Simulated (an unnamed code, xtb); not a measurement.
One start relaxed at several levels (xtb for GFN2-xTB, else the unnamed code in def2-TZVP; the unnamed code runs restricted): B2F4, start arrangement: three ligands on one centre, atom B1.

```xyz
6

B     -0.1241    -0.4362    -0.1629
B      0.3951     0.6643     0.9955
F     -0.3430     0.2226    -1.3900
F     -1.3278    -1.0418     0.2526
F      0.8515    -1.4372    -0.3485
F      0.5482     2.0284     0.6533
```
Charge 0, spin multiplicity 1.

Bonds are judged by distance (1.2 times the sum of covalent radii, 1.32 for bridging hydrogen, 1.5 where pieces are held stiffly; atoms across a flat four-ring of two O, N, S or halogen bridges, and doubly bridged s-block atoms, are not joined).

```csv
level,first stationary point,lowering from it (kcal/mol),final structure,point group,B–B bonds (Å),B–F bonds (Å),lowest mode (cm⁻¹),"rough cost (core-s, shared machine)"
GFN2-xTB,minimum,0.0,"three-dimensional, 5 bonds (2 B with 3 neighbours, 4 F with 1 neighbour) FB(F)B(F)F",D2d,1.718,1.316,26,-
PBE-D3(BJ),minimum,0.0,…,…,…,…,22,200
```

**Question.** Estimate the withheld PBE-D3(BJ) entries.

**Answer.** 
- PBE-D3(BJ), final structure: network as at the start; three-dimensional, 5 bonds (1 B with 2 neighbours, 1 B with 4 neighbours, 4 F with 1 neighbour)
- PBE-D3(BJ), point group: C3v
- PBE-D3(BJ), B–B bonds (Å): 1.894
- PBE-D3(BJ), B–F bonds (Å): 1.257 to 1.376

PBE-D3(BJ): Another start of this set ends 45.8 kcal/mol lower at this level (FB(F)B(F)F; D2d).
